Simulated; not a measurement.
Reactions of C2H7GaS, SMILES `CS[CH2][GaH2]`.

Calculated with an electronic-structure code (gas phase, PBE0-D4/def2-TZVP geometries, no zero-point term in ΔE). CBS: MP2 limit from def2 TZ/QZ plus the TZ coupled-cluster correction, frozen cores. This one scheme is used for every species. Open shells (•) are unrestricted, without spin–orbit coupling. For Ga, Se outer-core shells are correlated without core-valence functions, which leaves a few kJ/mol of doubt a bond. Scalar relativity is left out up to krypton. Each species was taken in one conformer, which may not be the lowest. Close contacts that the SMILES don't draw, and that count in the energies: Ga···S 2.54 Å in `CS[CH2][GaH2]`; Ga···S 2.62 Å in `S[CH2][GaH2]`.

(1) Order these by ΔE at CCSD(T)/CBS, lowest first. (Best estimate.)
A. `CS[CH2][GaH2]` + `BC` → `[BH2][GaH2]` + `CCSC`
B. `CS[CH2][GaH2]` + `[CH3][AlH][SH]` → `[CH3][AlH][S][GaH2]` + `CSC`
C. `CS[CH2][GaH2]` + `C[SiH](N)O` → `CN[SiH](C)O` + `S[CH2][GaH2]`
D. `CS[CH2][GaH2]` + `B1C[SiH2]1` → `[GaH2][CH]1B[SiH2]1` + `CSC`
E. `CS[CH2][GaH2]` → `[CH2]` (triplet) + `C[S][GaH2]`
F. `CS[CH2][GaH2]` → `[CH2]SC`• + `[GaH2]`•
G. `CS[CH2][GaH2]` + `C=CC#C[SeH]` → `C=CC#[C][GaH2]` + `CSC[SeH]`
H. `CS[CH2][GaH2]` + `C=N[SiH](C)O` → `C=N[SiH](O)[GaH2]` + `CCSC`

Largest T1 diagnostic: 0.018, for `[CH2]SC`•.

Results:

(1) B (-1.00 eV), D (-0.61 eV), G (-0.38 eV), C (+0.44 eV), H (+0.62 eV), A (+0.71 eV), F (+3.40 eV), E (+3.55 eV).

Wall times of runs on species here: PBE0-D4/def2-TZVP vibrational analysis (17 runs), 1.9 s to 3.7 min each. They ran on 2 to 4 threads of various AMD EPYC, Arm Neoverse and Intel Xeon processors (where recorded), plus one NVIDIA H100 GPU for one of the runs. Some shared hosts and GPUs; development build.
